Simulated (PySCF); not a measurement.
An unknown is described by computed data only.

Formula: C7H12N2Si.

- NMR, other nuclei: isotropic shieldings of nuclei other than C and H, by class: -111 (1 N), 233 (1 N), 396 (1 Si) ppm [GIAO PBE0/pcSseg-1]
- Rotational structure: rotational constants A, B, C: 3.235, 0.491, 0.443 GHz [GFN2-xTB]
- Dipole: 1.78 D [PBE0/pcSseg-1]
- 1H NMR: chemical shifts (computed TMS as zero) by class: 9.02 (1 H), 7.83 (1 H), 7.81 (1 H), 7.34 (1 H), 4.71 (2 H), 2.80 (2 H), 2.67 (3 H), -0.23 (1 H) ppm [GIAO PBE0/pcSseg-1]
- 13C NMR: chemical shifts (computed TMS as zero) by class: 169.3 (1 C), 155.3 (1 C), 139.7 (1 C), 136.5 (1 C), 128.0 (1 C), 44.2 (1 C), 41.0 (1 C) ppm [GIAO PBE0/pcSseg-1]

Gas-phase values; electronic properties from PySCF, density fitting. Levels stand in brackets. Isolated species at its GFN2-xTB geometry (one conformer only). NMR values are class means; diastereotopic atoms form classes of their own.

Question: Give a SMILES that accounts for the data.

Answer: Numbering: `[CH3:1][NH:2][CH2:3][SiH2:4][c:5]1[cH:6][cH:7][cH:8][cH:9][n:10]1`. Its formula, C7H12N2Si, gives 4 degrees of unsaturation: 1 ring and 3 π bonds in the structure found (Kekulé form). 7 carbons fall into 7 classes; from least to most shielded: substituted aromatic carbon [C5] (169.3 ppm), aromatic CH next to a ring nitrogen [C9] (155.3 ppm), aromatic CH carbon [C7] (139.7 ppm), aromatic CH carbon [C6] (136.5 ppm), aromatic CH carbon [C8] (128.0 ppm), N-methyl carbon [C1] (44.2 ppm), chain sp3 carbon bound to nitrogen [C3] (41.0 ppm). Hydrogen classes from least to most shielded: 1 H on an aromatic CH next to a ring nitrogen, C9 (9.02 ppm), 1 H on an aromatic CH carbon, C7 (7.83 ppm), 1 H on an aromatic CH carbon, C6 (7.81 ppm), 1 H on an aromatic CH carbon, C8 (7.34 ppm), 2 H on an SiH2 silicon, Si4 (4.71 ppm), 2 H on an sp3 carbon bound to nitrogen, C3 (2.80 ppm, a mean of values up to 0.8 ppm apart in this geometry), 3 H on an N-methyl carbon, C1 (2.67 ppm, a mean of values up to 0.5 ppm apart in this geometry), 1 H on a secondary amine nitrogen, N2 (-0.23 ppm). The other shieldings belong to: -111 ppm, pyridine-type nitrogen [N10]; 233 ppm, secondary amine nitrogen [N2]; 396 ppm, SiH2 silicon [Si4]. The optimised geometry has point group C1 and is an asymmetric top. Structure: `CNC[SiH2]c1ccccn1`. Computed isomers that give other values at the same levels: `Cc1ccccc1NN[SiH3]` (13C chemical shifts (computed TMS as zero) by class: 152.1 (1 C), 136.0 (1 C), 133.1 (1 C), 124.0 (1 C), 123.6 (1 C), 114.6 (1 C), 19.5 (1 C) ppm); `CN[Si@@H](C)c1ccccn1` (13C chemical shifts (computed TMS as zero) by class: 170.2 (1 C), 155.0 (1 C), 139.6 (1 C), 135.3 (1 C), 128.1 (1 C), 30.6 (1 C), 0.7 (1 C) ppm); `CCN[SiH2]c1ccccn1` (13C chemical shifts (computed TMS as zero) by class: 170.1 (1 C), 155.0 (1 C), 139.6 (1 C), 137.0 (1 C), 128.2 (1 C), 43.0 (1 C), 22.6 (1 C) ppm). The assignments are read from this structure; whether some other isomer fits the data as well wasn't checked.

Conformer computed: `[CH3:1][NH:2][CH2:3][SiH2:4][c:5]1[cH:6][cH:7][cH:8][cH:9][n:10]1`: C1–N2–C3–Si4 -179°, N2–C3–Si4–C5 -179°, C3–Si4–C5–C6 143°.

Timing: 4 timed runs behind this (PBE0/pcSseg-1 NMR shielding; inputs of 22 atoms) took 53 s to 2.1 min of wall time each, on one thread of Arm Neoverse N1 or Arm Neoverse V1. The hosts were shared with other jobs.
